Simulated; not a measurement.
Hg I, 80 electrons, occupied as [Kr] 4d10 4f14 5s2 5p4 5d10 6s2 6p2 (not the ground configuration).

Method: scalar-relativistic Kohn-Sham, r2SCAN, spin-unpolarised, spherical densities, finite nucleus; meta-GGA in the generalised Kohn-Sham scheme; Fermi nuclear charge, rms radius 5.4648 fm; computed with a radial shooting solver on a logarithmic mesh with Libxc functionals.

Energy parts (eV):
part                       energy
total                  -533748.30
kinetic                 598849.17
electron-nucleus      -1328269.07
Hartree                 205735.64
exchange-correlation    -10064.03

Orbitals (lengths in bohr, moments of r in powers of bohr):
orbital  occ.  eigenvalue (eV)   <1/r>
1s          2        -83258.69   97.53
2s          2        -14799.84   22.90
2p          6        -12764.68   20.28
3s          2        -3536.401   8.501
3p          6        -2945.780   7.729
3d         10        -2322.433   7.258
4s          2        -797.4686   3.640
4p          6        -602.9772   3.286
4d         10        -370.7841   2.948
5s          2        -134.9926   1.513
4f         14        -113.7506   2.539
5p          4         -81.7487   1.299
5d         10         -20.7791  0.9628
6s          2         -11.9886  0.5362
6p          2          -3.5337  0.3762

The highest occupied level is 6p at -3.534 eV. The density falls to 0.001 e/bohr^3 at r = 4.81 bohr. Summed over all electrons, <r^2> = 76.32 bohr^2, which gives a Langevin (diamagnetic) susceptibility term of -60.4 x 10^-6 cm^3/mol. The electron density at the nucleus is 2.5e+06 e/bohr^3 (large components only).

Time and hardware: the run behind this took 0.19 s (wall time) on one thread (processor not recorded).
